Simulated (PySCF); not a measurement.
Al(H)3(PH3) (AlH₆P), SMILES P.[AlH3] (of its parts, which are bonded in the computed structure), neutral, multiplicity 1. Atoms are numbered in the order given.

```xyz
8

Al     0.0000     0.0000     1.3769
H      1.3824    -0.7981     1.5593
H      0.0000     1.5962     1.5593
H     -1.3824    -0.7981     1.5593
P      0.0000     0.0000    -1.1379
H      1.0714     0.6186    -1.8363
H     -1.0714     0.6186    -1.8363
H      0.0000    -1.2371    -1.8363
```
Charge 0, spin multiplicity 1.

The structure is a stationary point at PBE-D3(BJ)/def2-TZVP.

The numbers are results of TDA-B3LYP/def2-SVPD in PySCF, not measurements.

Vertical excitations; the highest root listed may be one member of a degenerate set. Isolated molecule, no solvent. State labels are in the subgroup Cs.

Computed lowest excited states:
| state | symmetry | energy (eV) | λ (nm) | f | main pairs |
|---|---|---|---|---|---|
| S1 | A" | 6.22 | 199 | 0.001 | HOMO→LUMO (degenerate set) |
| S2 | A' | 6.22 | 199 | 0.001 | HOMO−1→LUMO (degenerate set) |
| S3 | A" | 6.28 | 197 | 0.000 | HOMO→LUMO+2 50 %, HOMO−1→LUMO+1 50 % |
| S4 | A" | 6.34 | 195 | 0.006 | HOMO−1→LUMO+1, HOMO→LUMO+2 (degenerate set) |
| S5 | A' | 6.34 | 195 | 0.006 | HOMO→LUMO+1, HOMO−1→LUMO+2 (degenerate set) |
| S6 | A' | 6.62 | 187 | 0.084 | HOMO−1→LUMO+2 43 %, HOMO→LUMO+1 43 %, HOMO−2→LUMO 10 % |
| S7 | A' | 7.03 | 176 | 0.060 | HOMO−1→LUMO+3 (degenerate set) |
| S8 | A" | 7.03 | 176 | 0.060 | HOMO→LUMO+3 (degenerate set) |
| S9 | A" | 7.35 | 169 | 0.002 | HOMO−2→LUMO+1 (degenerate set) |
| S10 | A' | 7.35 | 169 | 0.002 | HOMO−2→LUMO+2 (degenerate set) |
| T1 | A' | 5.92 | 209 | 0 | HOMO−1→LUMO (degenerate set) |
| T2 | A" | 5.92 | 209 | 0 | HOMO→LUMO (degenerate set) |
| T3 | A' | 5.94 | 209 | 0 | HOMO→LUMO+1 48 %, HOMO−1→LUMO+2 48 % |
| T4 | A" | 6.11 | 203 | 0 | HOMO→LUMO+2 39 %, HOMO−1→LUMO+1 39 %, HOMO→LUMO 14 % |
Triplets are in the Tamm–Dancoff approximation.
